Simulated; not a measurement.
`C[SiH2][SiH](C)F` + `ClC1=C[SiH2]1` → `C[SiH2]C1=C[SiH2]1` + `C[SiH](F)Cl`  (redistribution)

Isolated molecules relaxed with PBE0-D4/def2-TZVP; ΔE leaves out vibrations. CCSD(T)/CBS is the MP2 limit (def2-TZVPP, def2-QZVPP) plus CCSD(T) − MP2 in def2-TZVPP, frozen cores. Functionals use def2-TZVPP. Each species was taken in one conformer, which may not be the lowest.

| level | ΔE (kJ/mol) |
| --- | --- |
| PBE0-D4 | -179.1 |
| B2PLYP | -192.9 |
| PBE | -165.8 |
| CCSD/def2-TZVPP | -197.2 |
| CCSD(T)/def2-TZVPP | -194.4 |
| HF/def2-QZVPP | -211.8 |
| HF/CBS(def2) | -212.0 |
| CCSD/CBS(def2) | -200.0 |

What does CCSD(T)/CBS give? (Best estimate.)

The program gave: -197.2 kJ/mol. The listed levels differ from it by 18.1, 4.3, 31.4, 0.0, 2.8, -14.6, -14.8, -2.8 kJ/mol.

Largest T1 diagnostic among the species: 0.013.

In def2-TZVPP, CCSD(T) changes the Hartree–Fock value by +16.5 kJ/mol (the triples alone add +2.8 kJ/mol) and MP2 changes it by +7.0 kJ/mol. From PBE to PBE0 (25 % exact exchange), in def2-TZVPP and without D4, ΔE moves by −12.4 kJ/mol.

CCSD(T)/CBS has its own doubt, a few kJ/mol and more with outer-core shells, so smaller differences from it don't rank the levels.

Wall-clock times of runs on species here (7 to 14 atoms): PBE0-D4/def2-TZVPP single point (4 runs), 1.9 to 3.9 s each; CCSD(T)/def2-TZVPP single point (4 runs), 38 s to 4.3 min each. They ran on 2 to 4 threads of various AMD EPYC and Arm Neoverse processors (where recorded). Some hosts were shared with other jobs. The program was a development build.
